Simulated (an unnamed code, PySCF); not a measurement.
Reaction 2 R1 → P1, each structure at its B3LYP-D3(BJ)/def2-TZVP stationary point, reached from a drawn start (curvature not checked).
R1: CH4 (SMILES C), charge 0, multiplicity 1.
P1, C2H8 (SMILES C.C) (charge 0, multiplicity 1):
```
atom    x (Å)    y (Å)    z (Å)
----  -------  -------  -------
C      0.0000   0.0004  -2.3509
H      0.0015   0.0022  -1.2618
H      0.9915  -0.2665  -2.7143
H     -0.2658   0.9921  -2.7147
H     -0.7272  -0.7260  -2.7113
C      0.0000  -0.0004   2.3509
H      0.0015  -0.0022   1.2618
H      0.9915   0.2665   2.7143
H     -0.2658  -0.9921   2.7147
H     -0.7272   0.7260   2.7113
```

P less R. No zero-point or thermal terms. One arrangement of each flexible species, with no search for the lowest. No counterpoise correction.

Correlated levels freeze the cores.

Codes used: unnamed code; PySCF for the D3/D4 terms. All values are computed, each at the level named.

```
level                      reaction energy (kJ/mol)
-------------------------  ------------------------
HF/aug-cc-pVQZ                                  1.0
BLYP/def2-TZVPPD                                1.0
revPBE-D3(BJ)/def2-TZVPPD                      -1.2
PBE0-D4/def2-TZVPPD                            -1.1
BHLYP/def2-TZVPPD                               0.3
B2PLYP-D3(BJ)/def2-TZVPPD                      -0.8
B2PLYP-D4/def2-TZVPPD                          -0.7
MP2/aug-cc-pVDZ                                -2.3
CCSD(T)/aug-cc-pVTZ                             ___
```

Question: Some entries are withheld; supply them.

Answer: 
- CCSD(T)/aug-cc-pVTZ, reaction energy (kJ/mol): -1.3
